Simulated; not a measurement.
Problem. The mean radii <r> (bohr) of the occupied orbitals of an atom or ion are listed with their occupations. Calculated with a radial shooting solver on a logarithmic mesh with Libxc functionals: Dirac Kohn-Sham, Slater X-alpha with alpha = 0.805, spin-unpolarised, spherical densities, point nucleus.

orbital  occ.      <r>
1s1/2       2  0.01216
2s1/2       2  0.05017
2p1/2       2  0.04018
2p3/2       4  0.05143
3s1/2       2   0.1311
3p1/2       2   0.1226
3p3/2       4   0.1428
3d3/2       4   0.1225
3d5/2       6   0.1283
4s1/2       2   0.2830
4p1/2       2   0.2801
4p3/2       4   0.3186
4d3/2       4   0.3123
4d5/2       6   0.3233
4f5/2       6   0.3062
4f7/2       8   0.3114
5s1/2       2   0.5757
5p1/2       2   0.5935
5p3/2       4   0.6745
5d3/2       4   0.7376
5d5/2       6   0.7652
6s1/2       2    1.256
6p1/2       2    1.387
6p3/2       4    1.626
5f5/2       6    1.060
5f7/2       4    1.090

Name the element and its charge. Open shells, if any, fill j = l - 1/2 first.

Solution. Z = 99, einsteinium, charge +3: Es3+ in [Rn] 5f10. The 1s radius gives Z: for a bare nucleus <r> = (2 gamma + 1)/(2Z) with gamma = sqrt(1 - (Z/c)^2), 0.01203 bohr for Z = 99, and screening makes it slightly larger (0.01216 here). The occupations add up to 96, and the charge is Z minus that.

Timing: the run behind this took 0.16 s (wall time) on one thread (processor not recorded).
